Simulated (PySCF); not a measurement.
**`[Te](CC)[Te]CC`, C$_{4}$H$_{10}$Te$_{2}$: coupling constants with relativity**

Geometry (Å), atoms numbered from 1 in this order:
```xyz
16

C     2.1524   -0.6266   -0.1350
C     2.4271    0.8409    0.0987
Te    0.6472    2.1030    0.1151
Te   -0.7154    0.8498    2.0805
C    -1.7864   -0.5944    0.8434
C    -2.7302    0.0275   -0.1599
H     3.0930   -1.2021   -0.1235
H     1.5068   -1.0368    0.6578
H     1.6585   -0.7993   -1.1031
H     3.0359    1.2834   -0.7062
H     2.9443    1.0214    1.0511
H    -2.3133   -1.2191    1.5829
H    -1.0184   -1.2165    0.3644
H    -3.5058    0.6330    0.3325
H    -2.1859    0.6791   -0.8613
H    -3.2319   -0.7557   -0.7528
```

Method: indirect couplings at PBE/pcJ-1 (dyall-v2z on Te), isolated molecule, finite nuclei, PBE0-D3(BJ)/def2-SVP geometry; PySCF 2.14 with density-fitted X2C routines.

Non-relativistic values:
```json
{"coupling": "1J(125Te,13C)", "atoms": "Te3 – C2", "J (Hz)": "184.1"}
{"coupling": "1J(125Te,125Te)", "atoms": "Te3 – Te4", "J (Hz)": "-623.6"}
{"coupling": "2J(125Te,13C)", "atoms": "Te3 – C1", "J (Hz)": "5.4"}
{"coupling": "2J(125Te,13C)", "atoms": "Te3 – C5", "J (Hz)": "-11.1"}
{"coupling": "2J(125Te,1H)", "atoms": "Te3 – H10/H11", "J (Hz)": "-48.0"}
{"coupling": "3J(125Te,13C)", "atoms": "Te3 – C6", "J (Hz)": "3.1"}
{"coupling": "3J(125Te,1H)", "atoms": "Te3 – H7/H8/H9", "J (Hz)": "-12.2"}
{"coupling": "3J(125Te,1H)", "atoms": "Te3 – H12/H13", "J (Hz)": "-0.2"}
{"coupling": "4J(125Te,1H)", "atoms": "Te3 – H14/H15/H16", "J (Hz)": "0.1"}
```

Q: What do two-component X2C with spin–orbit coupling give?

A: 
```csv
coupling,atoms,with spin–orbit (Hz)
"1J(125Te,13C)",Te3 – C2,224.1
"1J(125Te,125Te)",Te3 – Te4,603.4
"2J(125Te,13C)",Te3 – C1,13.7
"2J(125Te,13C)",Te3 – C5,-7.6
"2J(125Te,1H)",Te3 – H10/H11,-62.5
"3J(125Te,13C)",Te3 – C6,8.4
"3J(125Te,1H)",Te3 – H7/H8/H9,-6.4
"3J(125Te,1H)",Te3 – H12/H13,3.1
"4J(125Te,1H)",Te3 – H14/H15/H16,-1.2
```

The largest listed coupling, 1J(125Te,125Te), ends at -0.97 times its non-relativistic value. Equivalent partners are averaged, as under fast rotation. In the static structure 2J(125Te,1H) spreads over -114.2, -10.8 Hz. In the static structure 3J(125Te,1H) spreads over -7.1, -10.9, -1.1 Hz.

Of two timed runs behind this (PBE/pcJ-1 Te:dyall-v2z indirect spin-spin coupling; inputs of 16 atoms), the shorter needed 53 s of wall time and the longer 3.1 min, on one thread of Arm Neoverse V1 or Arm Neoverse V2. The hosts were shared, so the times are rough.
